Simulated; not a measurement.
Ne7+, configuration [He] 2s0.5 3s0.5 (fractional occupations, a model configuration).

All-electron calculation, scalar-relativistic Kohn-Sham, r2SCAN, spin-polarised, spherical densities, finite nucleus; open shells are filled with parallel spins first; meta-GGA in the generalised Kohn-Sham scheme; Fermi nuclear charge, rms radius 3.0055 fm. Program: a radial shooting solver on a logarithmic mesh with Libxc functionals.

Energy parts (eV):
part                     energy
total                 -2728.979
kinetic                2734.301
electron-nucleus      -5696.238
Hartree                 411.829
exchange-correlation   -178.872

Orbitals (lengths in bohr, moments of r in powers of bohr; r(90%) holds 90 % of the orbital's charge):
| orbital | occ. | eigenvalue (eV) | <r^4> | <1/r> | r(90%) | <r> |
|---|---|---|---|---|---|---|
| 1s up | 1 | -1108.206 | 0.002756 | 9.705 | 0.278 | 0.1560 |
| 1s down | 1 | -1106.914 | 0.002735 | 9.696 | 0.278 | 0.1561 |
| 2s up | 0.5 | -230.8820 | 0.4895 | 2.168 | 1.04 | 0.6803 |
| 2p up | 0 | -213.4179 | 0.3675 | 2.092 | 0.969 | 0.6029 |
| 3s up | 0.5 | -94.8730 | 12.53 | 0.8961 | 2.32 | 1.619 |
| 3d up | 0 | -85.7049 | 7.237 | 0.8609 | 2.05 | 1.361 |
| 4s up | 0 | -46.1464 | 128.4 | 0.5120 | 4.14 | 2.905 |
| 4f up | 0 | -44.0281 | 47.06 | 0.4991 | 3.24 | 2.250 |

The highest occupied level is 3s up at -94.873 eV. The configuration is held as typed, so some empty levels lie below it. Spin moment in Bohr magnetons: 1. The electron density at the nucleus is 639.5 e/bohr^3 (large components only). The density falls to 0.001 e/bohr^3 at r = 2.54 bohr. The spin density at the nucleus is 19.87 e/bohr^3 (1s 0.66, 2s 15.37, 3s 3.85).

Timing: the calculation behind this needed 0.1 s of wall time on one thread (processor not recorded).
